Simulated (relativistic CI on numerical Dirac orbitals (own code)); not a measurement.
Computed by Dirac-Coulomb-Breit CI, orbitals from a KLI potential per configuration, model QED, unscaled Slater integrals (own radial code, finite nucleus).

Configurations in the expansion (outside the closed core 1s2): 2s2 2p2, 2s 2p3, 2p4, 2s2 2p 3s, 2p3 3s, 2s2 2p 3p, 2p3 3p, 2s2 2p 3d, 2p3 3d, 2s 2p2 3s, 2s 2p2 3p, 2s 2p2 3d, 2s2 2p 4s, 2s2 2p 4p, 2s2 2p 4d, 2s2 2p 4f, 2s2 3s2, 2s2 3s 3p, 2s2 3s 3d, 2s2 2p 5s, 2s2 3p2, 2s 2p2 4s, 2s2 2p 5p, 2s2 2p 5d, 2s2 2p 5f, 2s2 2p 5g, 2s 2p2 4p, 2s2 3p 3d, 2s 2p2 4d, 2s 2p2 4f, 2s 2p 3s2, 2s2 3d2, 2s 2p 3s 3p, 2s 2p 3s 3d, 2s 2p 3p2, 2s 2p 3p 3d. Levels of other configurations are missing.

At this charge energies of transitions that change n are usually good to better than 1 %, and those within a shell (Δn = 0) to a few per cent.

Outline of the computed level scheme of Ra LXXXIII. Lowest level of each configuration: 2s2 2p2 3P_0 at 0.0 eV; 2s 2p3 3P°_2 at 3619.6 eV; 2p4 3P_2 at 7400.8 eV; 2s2 2p 3s 3P°_0 at 15833.4 eV; 2s2 2p 3p 3D_1 at 15950.4 eV; 2s 2p2 3s 5P_1 at 16214.8 eV; 2s 2p2 3p 3P°_1 at 16343.7 eV; 2s2 2p 3d 3F°_2 at 17007.6 eV; 2s 2p2 3d 3D_1 at 17391.8 eV.

Some strong electric-dipole decays among the lowest 45 levels: 2s2 2p 3d 3D°_1 → 2s2 2p2 3P_0 (4.3e+15 s⁻¹); 2s 2p2 3d 3D_3 → 2s 2p3 3P°_2 (3.2e+15 s⁻¹); 2s2 2p 3d 3F°_3 → 2s2 2p2 1D_2 (3.1e+15 s⁻¹); 2s 2p2 3d 3D_2 → 2s 2p3 1P°_1 (2.8e+15 s⁻¹); 2s2 2p 3d 3P°_2 → 2s2 2p2 3P_1 (2.7e+15 s⁻¹); 2s 2p2 3p 3P°_1 → 2s2 2p2 3P_0 (1.2e+15 s⁻¹); 2s 2p2 3p 3D°_1 → 2s2 2p2 3P_0 (9.9e+14 s⁻¹); 2s2 2p 3s 3P°_0 → 2s2 2p2 3P_1 (5.9e+14 s⁻¹).

LS names give the leading component of a level, which can be under half, so a name can repeat, a term be missing and a line seem to break the LS rules.

Timing: the calculation behind this took 5.2 s (wall time) on one thread (processor not recorded).
